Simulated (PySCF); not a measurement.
Species: C₄H₇ClNO (doublet state).
Cartesian coordinates in Å at the GFN2-xTB level; atoms count from 1:
```xyz
14
C4H7ClNO angstrom
N     -1.594    0.887    0.173
C     -1.587   -0.314    0.760
O     -2.575   -0.922    1.092
C     -0.159   -0.873    1.034
C      0.774   -0.704   -0.087
C      1.835    0.240   -0.084
Cl     1.258    1.978   -0.804
H     -2.482    1.320   -0.024
H     -0.743    1.352   -0.119
H     -0.312   -1.931    1.257
H      0.203   -0.367    1.931
H      0.557   -1.238   -0.999
H      2.645    0.025   -0.771
H      2.180    0.547    0.898
```

The hyperfine couplings belong to this conformer and change with its torsions.

As a line formula: `NC(=O)C[CH]CCl` [radical].

Method used: UKS B3LYP, pcH-1 on C Cl H N O, non-relativistic, mean-field spin-orbit, GIAO in PySCF. One conformer (not necessarily the lowest) at the GFN2-xTB geometry, without solvent, vibrations or thermal averaging. The geometry wasn't refined by DFT: couplings that depend on bond lengths, twists or pyramidal angles can differ widely from those at the functional's own minimum. Stability of the SCF solution: not tested.

Problem. Predict the first-order ENDOR lines of H12, H10/H11, H13/H14 and Cl7 under fast tumbling at B = 343.8 mT (X band).

Solution. For S = 1/2 in fast tumbling each set of equivalent nuclei gives two lines, ν± = |νn ± a/2| to first order, with νn = g_N μN B/h and μN/h = 7.62259 MHz/T.

| nuclei | isotope | g_N | νn (MHz) | a_iso (MHz) | lower line (MHz) | upper line (MHz) |
| --- | --- | --- | --- | --- | --- | --- |
| H12 | 1H | 5.5857 | 14.64 | -50.79 | 10.76 | 40.03 |
| H10/H11 | 1H | 5.5857 | 14.64 | 40.58 | 5.65 | 34.93 |
| H13/H14 | 1H | 5.5857 | 14.64 | 21.12 | 4.08 | 25.20 |
| Cl7 | 35Cl | 0.5479 | 1.44 | 50.45 | 23.79 | 26.66 |

Problem. Which pairs are centred on the nuclear Larmor frequency, and which on half the coupling?

Solution. Centred on νn, since |a| < 2νn: H13/H14. Centred on |a|/2 and split by 2νn: H12, H10/H11 and Cl7.

Problem. At what field would the lower line of Cl7 fall to zero frequency?

Solution. Where νn = |a|/2, that is B = 25.23 MHz/(0.5479 × 7.62259 MHz/T) = 6040 mT, as far as first order holds there.

Nuclei that the bonding pattern makes equivalent are averaged, as if the motion that swaps them (rotation, inversion, ring flip) were fast. H8 and H9 aren't averaged: N1 is flat or nearly so (angle sum 360°), and its turn about the short N1–C2 bond (1.34 Å) is taken as slow. The 1H value of +40.6 MHz is a mean of couplings from 6.9 to 74.3 MHz in this one geometry, not an average over conformers. The 1H value of +21.1 MHz is a mean of couplings from 13.2 to 29.0 MHz in this one geometry, not an average over conformers.

Main isotope only: 35Cl (natural samples also hold 24 % 37Cl, magnetic too, which adds its own pattern).

The Mulliken spin populations are largest on C5 (+0.83), Cl7 (+0.20) and C4 (-0.07). The angles at C5 add up to 359.5°, so it is planar; its axial dipolar tensor and the negative coupling of its proton fit spin in a p orbital normal to that plane.

On one thread of an Intel Xeon Platinum 8259CL at 2.50 GHz (shared host), this took 88 s wall (grids of density and orbitals included) and 1.0 GiB of memory at its peak.
